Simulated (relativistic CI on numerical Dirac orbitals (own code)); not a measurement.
Line list: Electric-dipole lines, Ac³⁰⁺

These numbers are calculated, not measured: Dirac-Coulomb-Breit CI, KLI orbitals optimised for each configuration, a model potential for QED, unscaled Slater integrals (own radial code, finite nucleus).

Configuration list (outside the closed core [Ar] 3d10): 4s2.4p6.4d10.4f13, 4s2.4p6.4d10.4f12.5s, 4s2.4p6.4d9.4f14, 4s2.4p6.4d10.4f11.5s2, 4s2.4p6.4d10.4f12.5p, 4s2.4p6.4d10.4f11.5s.5p, 4s2.4p6.4d10.4f11.5p2, 4s2.4p6.4d10.4f12.5d, 4s2.4p6.4d10.4f11.5s.5d, 4s2.4p5.4d10.4f14, 4s2.4p6.4d9.4f12.5s2, 4s2.4p6.4d10.4f12.6s, 4s.4p6.4d10.4f14, 4s2.4p6.4d9.4f13.5p, 4s2.4p6.4d8.4f14.5s, 4s2.4p6.4d10.4f12.5g. Levels of other configurations are missing.

```csv
λ vac (Å),Lower,Upper,A (s⁻¹),log gf,S velocity/length
37.162,4s2.4p6.4d10.4f13 2F°_7/2 [1],4s2.4p6.4d9.4f14 2D_5/2 [138],2.48e+12,0.49,0.78
96.587,4s2.4p6.4d10.4f12.5s 2I_13/2 [18],4s2.4p6.4d10.4f12.5p 2I°_13/2 [88],2.00e+11,0.59,0.95
97.096,4s2.4p6.4d10.4f12.5s 4H_13/2 [3],4s2.4p6.4d10.4f12.5p 4H°_13/2 [54],1.91e+11,0.58,0.98
97.118,4s2.4p6.4d10.4f12.5s 2I_11/2 [19],4s2.4p6.4d10.4f12.5p 2I°_11/2 [86],1.80e+11,0.48,0.96
97.186,4s2.4p6.4d10.4f12.5s 2H_11/2 [4],4s2.4p6.4d10.4f12.5p 4G°_11/2 [58],9.33e+10,0.20,0.97
97.446,4s2.4p6.4d10.4f12.5s 4F_9/2 [5],4s2.4p6.4d10.4f12.5p 4G°_11/2 [58],1.66e+11,0.45,1.05
97.514,4s2.4p6.4d10.4f12.5s 2D_5/2 [7],4s2.4p6.4d10.4f12.5p 2F°_7/2 [63],2.07e+11,0.37,1.03
97.686,4s2.4p6.4d10.4f12.5s 4H_9/2 [9],4s2.4p6.4d10.4f12.5p 4H°_11/2 [66],1.27e+11,0.34,1.07
97.795,4s2.4p6.4d10.4f12.5s 4P_5/2 [16],4s2.4p6.4d10.4f12.5p 4D°_7/2 [81],2.56e+11,0.47,1.03
97.802,4s2.4p6.4d10.4f12.5s 4H_11/2 [10],4s2.4p6.4d10.4f12.5p 4H°_11/2 [66],1.21e+11,0.32,0.97
98.023,4s2.4p6.4d10.4f12.5s 2F_7/2 [14],4s2.4p6.4d10.4f12.5p 4G°_9/2 [74],1.78e+11,0.41,1.04
98.232,4s2.4p6.4d10.4f12.5s 2H_11/2 [4],4s2.4p6.4d10.4f12.5p 4H°_13/2 [54],1.06e+11,0.33,1.07
98.432,4s2.4p6.4d10.4f12.5s 4F_9/2 [5],4s2.4p6.4d10.4f12.5p 2G°_9/2 [55],1.61e+11,0.37,1.01
98.473,4s2.4p6.4d10.4f12.5s 2G_7/2 [6],4s2.4p6.4d10.4f12.5p 2F°_5/2 [57],2.80e+11,0.39,0.96
98.489,4s2.4p6.4d10.4f12.5s 2G_9/2 [12],4s2.4p6.4d10.4f12.5p 2H°_9/2 [71],1.66e+11,0.38,0.99
98.639,4s2.4p6.4d10.4f12.5s 4H_9/2 [9],4s2.4p6.4d10.4f12.5p 4G°_9/2 [65],1.52e+11,0.35,0.98
98.850,4s2.4p6.4d10.4f12.5s 2G_7/2 [6],4s2.4p6.4d10.4f12.5p 2F°_7/2 [56],1.92e+11,0.35,1.00
98.856,4s2.4p6.4d10.4f12.5s 2G_9/2 [12],4s2.4p6.4d10.4f12.5p 2I°_11/2 [68],2.14e+11,0.58,1.07
99.156,4s2.4p6.4d10.4f12.5s 2G_7/2 [6],4s2.4p6.4d10.4f12.5p 2G°_9/2 [55],1.12e+11,0.22,1.04
99.306,4s2.4p6.4d10.4f12.5s 4H_13/2 [3],4s2.4p6.4d10.4f12.5p 4I°_15/2 [51],2.84e+11,0.83,1.10
99.364,4s2.4p6.4d10.4f12.5s 2H_11/2 [4],4s2.4p6.4d10.4f12.5p 2G°_9/2 [53],2.67e+11,0.60,0.96
99.387,4s2.4p6.4d10.4f12.5s 2H_11/2 [4],4s2.4p6.4d10.4f12.5p 4G°_11/2 [52],1.23e+11,0.34,0.98
99.433,4s2.4p6.4d10.4f12.5s 2H_9/2 [22],4s2.4p6.4d10.4f12.5p 2I°_11/2 [84],2.24e+11,0.60,1.08
99.464,4s2.4p6.4d10.4f12.5s 4H_11/2 [10],4s2.4p6.4d10.4f12.5p 4I°_13/2 [62],2.78e+11,0.76,1.09
99.648,4s2.4p6.4d10.4f12.5s 4H_9/2 [9],4s2.4p6.4d10.4f12.5p 4G°_7/2 [61],1.72e+11,0.31,0.97
99.658,4s2.4p6.4d10.4f12.5s 4F_9/2 [5],4s2.4p6.4d10.4f12.5p 4G°_11/2 [52],1.23e+11,0.34,1.08
100.10,4s2.4p6.4d10.4f12.5s 2I_13/2 [18],4s2.4p6.4d10.4f12.5p 2K°_15/2 [77],2.78e+11,0.83,1.12
100.33,4s2.4p6.4d10.4f12.5s 2I_11/2 [19],4s2.4p6.4d10.4f12.5p 2H°_9/2 [76],2.70e+11,0.61,0.97
194.34,4s2.4p6.4d10.4f12.5s 4H_13/2 [3],4s2.4p6.4d10.4f12.5p 4G°_11/2 [27],2.88e+10,0.29,0.91
196.50,4s2.4p6.4d10.4f12.5s 2H_11/2 [4],4s2.4p6.4d10.4f12.5p 2I°_13/2 [28],2.22e+10,0.25,1.18
```

Terms are leading LS components. Brackets give the number of a level in order of energy, since labels repeat. The list gives strong lines, with weight on those to low levels, among the lowest 200 of 2491 levels, so that lines to higher ones, which can be the strongest, are missing. Levels whose partners in the same complex of configurations lie outside the list can be far off, and so can their lines. Rates are taken at the computed energies, electric ones in the length gauge. A velocity-to-length ratio far from 1 marks an uncertain rate.

At this charge energies of transitions that change n are usually good to better than 1 %, and those within a shell (Δn = 0) to a few per cent.

Q: From the table, what is the radiative lifetime of 4s2.4p6.4d10.4f12.5p 4H°_13/2?

A: The listed rates from this level add up to about 2.97e+11 s⁻¹, 99 % of its decay; with all channels τ = 3.34e-12 s.

LS names give the leading component of a level, which can be under half, so a name can repeat, a term be missing and a line seem to break the LS rules.

Run time: the run behind this took 3.2 s on one thread (processor not recorded).
